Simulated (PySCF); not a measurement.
Mapped SMILES: `[CH3:1][N:2]([CH3:3])[C:4](=[O:5])[SiH2:6][O:7][SiH2:8][SiH3:9]`; H(Xn) means a hydrogen on atom n.

Geometry: PBE0-D3(BJ)/def2-SVP; GIAO shifts from PySCF 2.14.0 with density-fitted response routines, gas phase, non-relativistic, averaged over equivalent atoms.

At HF/pcSseg-1 (239 basis functions, 29 s wall time on 1 thread of an Arm Neoverse V2, shared host):
```
      atoms  δ (ppm)
         C4    195.6
      C1/C3     30.5
         N2    116.3
         O5    462.3
         O7     11.0
        Si8    -27.6
        Si6    -54.8
        Si9    -94.7
     H(Si8)     4.85
     H(Si6)     4.26
     H(Si9)     3.41
H(C1)/H(C3)     3.06
```

References, each an isolated molecule treated in the same way: TMS for 13C (σ = 190.85 ppm), 29Si (σ = 393.43 ppm), 1H (σ = 31.69 ppm); 15N (σ = 265.72 ppm) against NH3; 17O (σ = 333.31 ppm) against H2O.

Estimate the result of repeating the calculation with PBE0/pcSseg-1.

Answers


```csv
atoms,δ at PBE0/pcSseg-1,change
C4,181.5,-14.1
C1/C3,32.5,+2.0
N2,143.2,+26.9
O5,462.8,+0.5
O7,31.9,+20.9
Si8,-22.7,+4.9
Si6,-56.6,-1.8
Si9,-109.2,-14.5
H(Si8),5.48,+0.63
H(Si6),4.71,+0.45
H(Si9),3.60,+0.19
H(C1)/H(C3),3.08,+0.02
```

Chemical shifts δ = σref − σ; TMS for 13C (σref 184.41) and 29Si (σref 351.99) and 1H (σref 31.27); NH3 for 15N (σref 265.67); H2O for 17O (σref 334.56), all at this level.

The largest change is at N2 (amide-type nitrogen). Cost: 239 basis functions, 51 s wall time on 1 thread of an Arm Neoverse V2, shared host.

Unscaled 17O shifts of doubly bonded oxygen tend to come out too high, by tens of ppm or more. Experimental scales use liquid or dissolved standards, which lie at an offset from isolated NH3 (liquid NH3: subtract about 20 ppm) and H2O (liquid H2O: subtract about 36 ppm).
